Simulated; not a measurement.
Hs2+, 106 electrons, occupied as [Rn] 5f14 6d5 7s1 (the NIST ground configuration).

Calculated with a radial shooting solver on a logarithmic mesh with Libxc functionals: non-relativistic Kohn-Sham, exchange-only PBE, spin-polarised, spherical densities, point nucleus; open shells are filled with parallel spins first (spin-orbit coupling, left out, can overturn this in heavy ions); relativity is left out, which matters for an element this heavy.

Energy parts (hartree):
total: -37551.3422
kinetic: 37551.3422
electron-nucleus: -88998.0928
Hartree: 14454.4279
exchange: -559.0195

Orbitals (lengths in bohr, moments of r in powers of bohr; r(90%) holds 90 % of the orbital's charge):
1s up: occ. 1; eigenvalue (hartree) -5151.156; r(90%) 0.0248; <r^4> 1.716e-07; <r> 0.01399; <1/r> 107.4
1s down: occ. 1; eigenvalue (hartree) -5151.155; r(90%) 0.0248; <r^4> 1.716e-07; <r> 0.01399; <1/r> 107.4
2s up: occ. 1; eigenvalue (hartree) -923.5762; r(90%) 0.0890; <r^4> 0.00002616; <r> 0.05819; <1/r> 25.65
2s down: occ. 1; eigenvalue (hartree) -923.5690; r(90%) 0.0890; <r^4> 0.00002616; <r> 0.05819; <1/r> 25.65
2p up: occ. 3; eigenvalue (hartree) -898.3675; r(90%) 0.0788; <r^4> 0.00001607; <r> 0.04898; <1/r> 25.71
2p down: occ. 3; eigenvalue (hartree) -898.3618; r(90%) 0.0788; <r^4> 0.00001607; <r> 0.04898; <1/r> 25.71
3s up: occ. 1; eigenvalue (hartree) -245.9741; r(90%) 0.208; <r^4> 0.0008005; <r> 0.1431; <1/r> 10.25
3s down: occ. 1; eigenvalue (hartree) -245.9715; r(90%) 0.208; <r^4> 0.0008005; <r> 0.1431; <1/r> 10.25
3p up: occ. 3; eigenvalue (hartree) -233.1916; r(90%) 0.201; <r^4> 0.0006832; <r> 0.1352; <1/r> 10.22
3p down: occ. 3; eigenvalue (hartree) -233.1891; r(90%) 0.201; <r^4> 0.0006831; <r> 0.1352; <1/r> 10.22
3d up: occ. 5; eigenvalue (hartree) -209.2958; r(90%) 0.179; <r^4> 0.0004215; <r> 0.1164; <1/r> 10.19
3d down: occ. 5; eigenvalue (hartree) -209.2916; r(90%) 0.179; <r^4> 0.0004215; <r> 0.1164; <1/r> 10.19
4s up: occ. 1; eigenvalue (hartree) -68.13642; r(90%) 0.421; <r^4> 0.01378; <r> 0.2970; <1/r> 4.791
4s down: occ. 1; eigenvalue (hartree) -68.13216; r(90%) 0.421; <r^4> 0.01378; <r> 0.2970; <1/r> 4.791
4p up: occ. 3; eigenvalue (hartree) -61.90015; r(90%) 0.421; <r^4> 0.01370; <r> 0.2942; <1/r> 4.725
4p down: occ. 3; eigenvalue (hartree) -61.89551; r(90%) 0.421; <r^4> 0.01370; <r> 0.2941; <1/r> 4.725
4d up: occ. 5; eigenvalue (hartree) -50.18442; r(90%) 0.419; <r^4> 0.01311; <r> 0.2857; <1/r> 4.598
4d down: occ. 5; eigenvalue (hartree) -50.17876; r(90%) 0.419; <r^4> 0.01311; <r> 0.2857; <1/r> 4.598
4f up: occ. 7; eigenvalue (hartree) -33.69688; r(90%) 0.401; <r^4> 0.01087; <r> 0.2646; <1/r> 4.413
4f down: occ. 7; eigenvalue (hartree) -33.69156; r(90%) 0.401; <r^4> 0.01087; <r> 0.2646; <1/r> 4.413
5s up: occ. 1; eigenvalue (hartree) -16.39094; r(90%) 0.823; <r^4> 0.2044; <r> 0.5868; <1/r> 2.338
5s down: occ. 1; eigenvalue (hartree) -16.38061; r(90%) 0.823; <r^4> 0.2043; <r> 0.5868; <1/r> 2.337
5p up: occ. 3; eigenvalue (hartree) -13.71981; r(90%) 0.852; <r^4> 0.2330; <r> 0.6026; <1/r> 2.254
5p down: occ. 3; eigenvalue (hartree) -13.70950; r(90%) 0.852; <r^4> 0.2326; <r> 0.6026; <1/r> 2.253
5d up: occ. 5; eigenvalue (hartree) -8.89535; r(90%) 0.925; <r^4> 0.3200; <r> 0.6421; <1/r> 2.070
5d down: occ. 5; eigenvalue (hartree) -8.88385; r(90%) 0.924; <r^4> 0.3182; <r> 0.6417; <1/r> 2.071
6s up: occ. 1; eigenvalue (hartree) -3.01208; r(90%) 1.80; <r^4> 4.591; <r> 1.271; <1/r> 1.020
6s down: occ. 1; eigenvalue (hartree) -2.90567; r(90%) 1.78; <r^4> 4.405; <r> 1.258; <1/r> 1.033
5f up: occ. 7; eigenvalue (hartree) -2.85575; r(90%) 1.16; <r^4> 0.7989; <r> 0.7644; <1/r> 1.696
5f down: occ. 7; eigenvalue (hartree) -2.83284; r(90%) 1.15; <r^4> 0.7644; <r> 0.7594; <1/r> 1.704
6p up: occ. 3; eigenvalue (hartree) -2.19029; r(90%) 1.99; <r^4> 6.869; <r> 1.392; <1/r> 0.9236
6p down: occ. 3; eigenvalue (hartree) -2.06715; r(90%) 1.97; <r^4> 6.597; <r> 1.376; <1/r> 0.9379
6d up: occ. 5; eigenvalue (hartree) -0.95141; r(90%) 2.72; <r^4> 23.66; <r> 1.831; <1/r> 0.6935
6d down: occ. 0; eigenvalue (hartree) -0.80269; r(90%) 2.75; <r^4> 24.75; <r> 1.834; <1/r> 0.6978
7s up: occ. 1; eigenvalue (hartree) -0.68209; r(90%) 4.35; <r^4> 154.5; <r> 3.055; <1/r> 0.4084

The highest occupied level is 7s up at -18.561 eV. The configuration is held as typed, so some empty levels lie below it. The spin density at the nucleus is 20.26 e/bohr^3 (1s 0.00, 2s -0.15, 3s -0.21, 4s -0.01, 5s 0.51, 6s -6.48, 7s 26.59). The electron density at the nucleus is 9.141e+05 e/bohr^3. Spin moment in Bohr magnetons: 6. Summed over all electrons, <r^2> = 66.53 bohr^2, which gives a Langevin (diamagnetic) susceptibility term of -52.7 x 10^-6 cm^3/mol. Virial ratio -V/T = 2.00000. The density falls to 0.001 e/bohr^3 at r = 4.20 bohr.

Run time: the calculation behind this took 0.33 s (wall time) on one thread (processor not recorded).
